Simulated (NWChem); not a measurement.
System: GaH$_{4}$SCl; SMILES of its parts S.[Cl][GaH2]

Input file for NWChem:

```
start job
memory heap 200 mb stack 900 mb global 1100 mb
geometry units angstroms noautoz
  Ga     0.849907     0.265695     0.032780
  H      1.335094     0.150653    -1.449065
  H      1.694221     0.107983     1.339258
  Cl    -0.977880     1.459526     0.286721
  S     -0.415007    -2.042906     0.160097
  H     -1.132161    -1.675432     1.245490
  H     -1.387617    -1.640701    -0.688254
end
basis spherical
  Ga library def2-tzvpp
  H library def2-tzvpp
  Cl library def2-tzvpp
  S library def2-tzvpp
end
dft
  xc xpbe96 cpbe96
  iterations 150
  semidirect filesize 400000000
  mulliken
end
task dft energy
```

Parts of the log:

```
             Northwest Computational Chemistry Package (NWChem) 7.3.0
             --------------------------------------------------------

 C1  symmetry detected

                             Geometry "geometry" -> ""
                             -------------------------

 Output coordinates in angstroms (scale by  1.889725989 to convert to a.u.)

  No.       Tag          Charge          X              Y              Z
 ---- ---------------- ---------- -------------- -------------- --------------
    1 Ga                  31.0000     0.81076493     0.28432440    -0.00005029
    2 H                    1.0000     1.47761298     0.13040213    -1.40579825
    3 H                    1.0000     1.47735878     0.13058788     1.40588061
    4 Cl                  17.0000    -1.00272658     1.52600565    -0.00003982
    5 S                   16.0000    -0.51982146    -1.99062515    -0.00028913
    6 H                    1.0000    -1.35957905    -1.58615028     0.97880853
    7 H                    1.0000    -1.36561048    -1.58098977    -0.97202894

 Effective nuclear repulsion energy (a.u.)     328.8009685912

  pbe96 is a nonlocal functional; adding pw91lda local functional.

                                 NWChem DFT Module
                                 -----------------

 Summary of "ao basis" -> "ao basis" (spherical)
 ------------------------------------------------------------------------------
       Tag                 Description            Shells   Functions and Types
 ---------------- ------------------------------  ------  ---------------------
 Ga                        def2-tzvpp               16       48   6s5p4d1f
 H                         def2-tzvpp                6       14   3s2p1d
 Cl                        def2-tzvpp               14       42   5s5p3d1f
 S                         def2-tzvpp               14       42   5s5p3d1f

            General Information
            -------------------
          SCF calculation type: DFT
          Wavefunction type:  closed shell.
          No. of atoms     :     7
          No. of electrons :    68
           Alpha electrons :    34
            Beta electrons :    34
          Charge           :     0
          Spin multiplicity:     1
          Use of symmetry is: off; symmetry adaption is: off
          Maximum number of iterations: 150
          AO basis - number of functions:   188
                     number of shells:    68
          Convergence on energy requested:  1.00D-06
          Convergence on density requested:  1.00D-05
          Convergence on gradient requested:  5.00D-04

              XC Information
              --------------
          PerdewBurkeErnzerhof Exchange Functional  1.000
            Perdew 1991 LDA Correlation Functional  1.000 local
           PerdewBurkeErnz. Correlation Functional  1.000 non-local

             Grid Information
             ----------------
          Grid used for XC integration:  medium
          Radial quadrature: Mura-Knowles
          Angular quadrature: Lebedev.
          Tag              B.-S. Rad. Rad. Pts. Rad. Cut. Ang. Pts.
          ---              ---------- --------- --------- ---------
          Ga                  1.30      112          10.0       590
          H                   0.35       45          11.0       434
          Cl                  1.00       88          11.0       590
          S                   1.00       88          10.0       590
          Grid pruning is: on
          Number of quadrature shells:   468
          Spatial weights used:  Erf1

      Superposition of Atomic Density Guess
      -------------------------------------

 Sum of atomic energies:       -2782.18111103

      Non-variational initial energy
      ------------------------------

 Total energy =   -2782.755922
 1-e energy   =   -4527.469178
 2-e energy   =    1415.912287
 HOMO         =      -0.339785
 LUMO         =       0.046133

------------------------------------------------------------
EAF file 0: "./job.aoints.0" size=405798912 bytes
------------------------------------------------------------
               write      read    awrite     aread      wait
               -----      ----    ------     -----      ----
     calls:      774         0         0         0         0
   data(b): 4.06e+08  0.00e+00  0.00e+00  0.00e+00
   time(s): 0.00e+00  0.00e+00  0.00e+00  0.00e+00  0.00e+00
rate(mb/s): 0.00e+00  0.00e+00
------------------------------------------------------------

     ---------------------------------------------
      Total Density - Mulliken Population Analysis
     ---------------------------------------------

    Atom       Charge   Shell Charges
 -----------   ------   -------------------------------------------------------
    1 Ga  31    30.35   2.00  2.00  1.17  0.80  0.75  0.44  5.98  4.44  1.55  0.76  0.32  8.86  1.15  0.02  0.07  0.03
    2 H    1     1.16   0.22  0.56  0.37  0.00  0.01  0.00
    3 H    1     1.16   0.22  0.56  0.37  0.00  0.01  0.00
    4 Cl  17    17.58   2.01  0.45  1.52  1.12  0.84  4.19  1.68  1.14  3.02  1.60  0.00  0.00  0.01  0.00
    5 S   16    16.20   2.01  0.49  1.48  1.05  0.75  4.18  1.69  0.88  2.38  1.23  0.00  0.02  0.04  0.00
    6 H    1     0.77   0.19  0.41  0.14  0.01  0.03  0.00
    7 H    1     0.77   0.19  0.41  0.14  0.01  0.03  0.00

   convergence    iter        energy       DeltaE   RMS-Dens  Diis-err
 ---------------- ----- ----------------- --------- --------- ---------
 d= 0,ls=0.0,diis     1  -2784.9947128174 -3.11D+03  5.16D-03  1.78D+00
 d= 0,ls=0.0,diis     2  -2785.0008044459 -6.09D-03  4.44D-03  5.02D-01
 d= 0,ls=0.0,diis     3  -2785.0219755694 -2.12D-02  2.05D-03  3.52D-01
 d= 0,ls=0.0,diis     4  -2785.0659928635 -4.40D-02  2.84D-04  1.37D-02
 d= 0,ls=0.0,diis     5  -2785.0667641016 -7.71D-04  1.34D-04  1.45D-03
  Resetting Diis
 d= 0,ls=0.0,diis     6  -2785.0668816514 -1.18D-04  2.90D-05  1.11D-04
 d= 0,ls=0.0,diis     7  -2785.0668898581 -8.21D-06  2.68D-05  8.61D-06
 d= 0,ls=0.0,diis     8  -2785.0668877927  2.07D-06  1.67D-05  2.28D-05
 d= 0,ls=0.0,diis     9  -2785.0668911928 -3.40D-06  1.50D-06  4.03D-07
 d= 0,ls=0.0,diis    10  -2785.0668912133 -2.05D-08  4.36D-07  3.73D-08

         Total DFT energy =    -2785.066891213316
      One electron energy =    -4528.081687956181
           Coulomb energy =     1543.991843710382
    Exchange-Corr. energy =     -129.778015558738
 Nuclear repulsion energy =      328.800968591222

 Numeric. integr. density =       67.999985946911

                       DFT Final Molecular Orbital Analysis
                       ------------------------------------

 Vector   32  Occ=2.000000D+00  E=-2.877699D-01
              MO Center=  5.0D-01,  5.9D-01,  3.1D-03, r^2= 3.6D+00
   Bfn.  Coefficient  Atom+Function         Bfn.  Coefficient  Atom+Function
  ----- ------------  ---------------      ----- ------------  ---------------
    93      0.290727  4 Cl pz                18      0.283654  1 Ga pz
    50     -0.180421  2 H  s                 64      0.181147  3 H  s
    96      0.178213  4 Cl pz                21      0.140664  1 Ga pz
    12     -0.136547  1 Ga pz                90      0.134022  4 Cl pz
    84     -0.113375  4 Cl pz                49     -0.110346  2 H  s

 Vector   33  Occ=2.000000D+00  E=-2.538404D-01
              MO Center= -8.2D-01,  8.3D-01, -2.3D-05, r^2= 3.4D+00
   Bfn.  Coefficient  Atom+Function         Bfn.  Coefficient  Atom+Function
  ----- ------------  ---------------      ----- ------------  ---------------
    92      0.389744  4 Cl py                91      0.272169  4 Cl px
    95      0.271374  4 Cl py               134      0.236574  5 S  py
    94      0.190988  4 Cl px                89      0.187171  4 Cl py
   137      0.161373  5 S  py                83     -0.153906  4 Cl py
    88      0.130255  4 Cl px                82     -0.107219  4 Cl px

 Vector   34  Occ=2.000000D+00  E=-2.419244D-01
              MO Center= -1.9D-01,  1.0D+00,  5.5D-05, r^2= 3.5D+00
   Bfn.  Coefficient  Atom+Function         Bfn.  Coefficient  Atom+Function
  ----- ------------  ---------------      ----- ------------  ---------------
    93      0.440135  4 Cl pz                96      0.311337  4 Cl pz
    90      0.212901  4 Cl pz                84     -0.173824  4 Cl pz
    51      0.168697  2 H  s                 65     -0.168675  3 H  s
    18     -0.161557  1 Ga pz                50      0.139755  2 H  s
    64     -0.139759  3 H  s                 25     -0.100953  1 Ga d  1

 Vector   35  Occ=0.000000D+00  E=-5.990745D-02
              MO Center= -7.4D-01, -1.8D+00,  1.5D-03, r^2= 2.8D+00
   Bfn.  Coefficient  Atom+Function         Bfn.  Coefficient  Atom+Function
  ----- ------------  ---------------      ----- ------------  ---------------
   138      0.833325  5 S  pz               163     -0.790733  6 H  s
   177      0.789641  7 H  s                135      0.363727  5 S  pz
   162     -0.275699  6 H  s                176      0.275394  7 H  s
   132      0.171232  5 S  pz               126     -0.128864  5 S  pz
   152     -0.125309  5 S  d  1             161     -0.114287  6 H  s

 Vector   36  Occ=0.000000D+00  E=-4.103368D-02
              MO Center= -4.4D-01, -1.1D+00,  9.4D-04, r^2= 6.1D+00
   Bfn.  Coefficient  Atom+Function         Bfn.  Coefficient  Atom+Function
  ----- ------------  ---------------      ----- ------------  ---------------
   123      1.169795  5 S  s                163     -0.739087  6 H  s
   177     -0.741367  7 H  s                136     -0.425212  5 S  px
    20      0.397787  1 Ga py               137      0.359628  5 S  py
   122      0.266984  5 S  s                133     -0.235201  5 S  px
   176     -0.215557  7 H  s                162     -0.214434  6 H  s

[...]
```

Level: PBE/def2-TZVPP. Structure relaxed at the PBE0/def2-SVP level.
